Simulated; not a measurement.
Trial structure: Ge(Me)4, multiplicity 3.

```xyz
17

C     -0.2299    -1.0865    -1.6578
Ge    -0.0143     0.0156     0.0056
C     -0.0744     1.9345    -0.4139
C     -1.4747    -0.4386     1.2595
C      1.7597    -0.4421     0.8249
H     -1.2150    -0.8695    -2.1453
H     -0.1224    -2.1348    -1.4557
H      0.5421    -0.8469    -2.3591
H      0.2905     2.5470     0.4052
H     -1.0768     2.2391    -0.6584
H      0.5580     2.2135    -1.3020
H     -2.4291    -0.1741     0.8104
H     -1.4344    -1.4974     1.4690
H     -1.3949     0.0921     2.2169
H      1.8349    -1.5079     1.0715
H      2.5723    -0.1775     0.1738
H      1.9082     0.1335     1.7555
```
Charge 0, spin multiplicity 3.

The numbers are results of PBE0/def2-TZVP, unrestricted as run, not measurements.

After 53 energy evaluations the energy has fallen by 402.5 kJ/mol and it ends as a complex of C3H9Ge + CH3 (closest contact H6···H15 3.2 Å), SMILES [CH3].[CH3][Ge]([CH3])[CH3]. Against the intended bonding: No longer counted as bonds: C1–Ge2 (2.01 → 4.35 Å). The end point (C1): very flat minimum (lowest mode 6 cm⁻¹; its symmetry is not resolved).

Final geometry:
```xyz
17

C      0.3189    -2.6904    -2.5913
Ge    -0.2935     0.6042     0.1880
C     -0.2346     2.5711     0.1585
C     -1.5864    -0.0096     1.5385
C      1.4922    -0.1185     0.5893
H     -0.0392    -1.7670    -2.1564
H     -0.3640    -3.5104    -2.7598
H      1.3579    -2.7901    -2.8698
H      0.0801     2.9447     1.1378
H     -1.2183     2.9830    -0.0699
H      0.4742     2.9243    -0.5914
H     -2.5834     0.3761     1.3222
H     -1.6309    -1.0991     1.5617
H     -1.2825     0.3472     2.5275
H      1.4772    -1.2091     0.5773
H      2.2216     0.2281    -0.1438
H      1.8103     0.2155     1.5817
```

At this level the state lies 338.4 kJ/mol above the end found at multiplicity 1. At the end point <S²> = 2.01. Which piece holds the spin is not read from the run. Distances between the pieces and their soft modes are only loosely converged. Bonds are judged by distance (1.2 times the sum of covalent radii, 1.32 for bridging hydrogen, 1.5 where pieces are held stiffly; atoms across a flat four-ring of two O, N, S or halogen bridges, and doubly bridged s-block atoms, are not joined).
